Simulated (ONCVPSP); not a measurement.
**Varying the ONCV potential for curium (Cm)**

Base potential:

ONCVPSP 4.0.1 input, shortened (lines: element, Z, core and valence counts, functional; n l f; lmax; l rc ep ncon nbas qcut; lloc lpopt rc5 dvloc0; l nproj debl; icmod fcfact rcfact), LDA (Perdew-Wang 92), scalar-relativistic:

```
  Cm 96.00   13    5  -001012      upf
    1    0    2.00
    2    0    2.00
    2    1    6.00
    3    0    2.00
    3    1    6.00
    3    2   10.00
    4    0    2.00
    4    1    6.00
    4    2   10.00
    4    3   14.00
    5    0    2.00
    5    1    6.00
    5    2   10.00
    5    3    6.00
    6    0    2.00
    6    1    6.00
    6    2    2.00
    7    0    2.00
    3
    0    2.45    0.00    3    6    6.00
    1    2.55    0.00    4    8    5.70
    2    3.10    0.00    4    9    5.20
    3    1.65    0.00    4    9   10.80
    3    5    1.65    0.00
    0    2    2.50
    1    1    2.00
    2    2    0.90
    3    0    1.70
    2    0.65    0.65
```

All-electron outer shells of the reference configuration (LDA (PZ), scalar-relativistic, ld1.x):

```tsv
shell	level (eV)	outermost node (bohr)	outermost maximum (bohr)
5d	-125.95	0.40	0.73
6s	-59.56	0.71	1.22
6p	-28.52	0.81	1.47
5f	-10.72	0.40	0.91
7s	-5.13	1.58	3.11
6d	-3.05	0.97	2.14
```

Cutoffs, loose and tight: the cutoffs (Ha) at which the residual kinetic energy of the hardest occupied pseudo-wave falls to 1 and 0.1 mHa per electron. They do not see the model core or the augmentation charge, which bear on the density cutoff. Test errors are all-electron minus pseudo excitation energies from the reference, over the configurations 5f7 6s2 6p6 6d1 7s2; 5f7 6s2 6p6 6d1 7s1; 5f7 6s2 6p6 6d1 7s0; 5f7 6s2 6p6 6d1 7s0 7p1. A dash means not determined; rows that change the core or the reference have their own tests. The largest error is taken over the tests solved by every variant that gives reliable tests at all: 5f7 6s2 6p6 6d1 7s0; 5f7 6s2 6p6 6d1 7s1; 5f7 6s2 6p6 6d1 7s2.

A true bound ghost makes a file unfit for plane-wave use even where its test errors are small: the radial tests pick states by their node count and pass the ghost by.

| change | outcome | cutoff, loose | cutoff, tight | bound ghosts | GHOST(+) flags above zero | largest test error (meV) |
| --- | --- | --- | --- | --- | --- | --- |
| base | generated | 45 Ha | 50 Ha | s, p | d | -140 |
| p: rc 1.72 | generated | 45 Ha | 55 Ha | s, p | d | -124 |
| p: rc 1.92 | generated | 45 Ha | 50 Ha | s, p | d | -125 |
| p: rc 2.18 | generated | 45 Ha | 50 Ha | s, p | d | -129 |
| p: rc 2.36 | generated | 45 Ha | 50 Ha | s, p | d | -134 |
| p: rc 2.62 | generated | 45 Ha | 50 Ha | s, p | d | -142 |
| p: rc 2.8 | generated | 45 Ha | 50 Ha | s, p | d | -147 |
| p: rc 3.02 | generated | 45 Ha | 50 Ha | s, p | d | -153 |
| p: rc 3.28 | generated | 45 Ha | 50 Ha | s, p | d | -153 |
| p: rc 3.48 | generated | 45 Ha | 50 Ha | s, p | d | -149 |
| p: rc 3.7 | generated | 45 Ha | 50 Ha | s, p | d | -159 |

Reading the sweep of the p radius (base included, trends over the rows without a ghost): Bound ghosts are found at 1.72, 1.92, 2.18, 2.36, 2.55, 2.62, 2.8, 3.02, 3.28, 3.48, 3.7 bohr. Every judged row has one, so this setting neither creates nor removes them.

Time and hardware: 11 timed runs behind this took 5.9 to 7.2 s of wall time each (median 6.2 s), on one thread (processor not recorded).
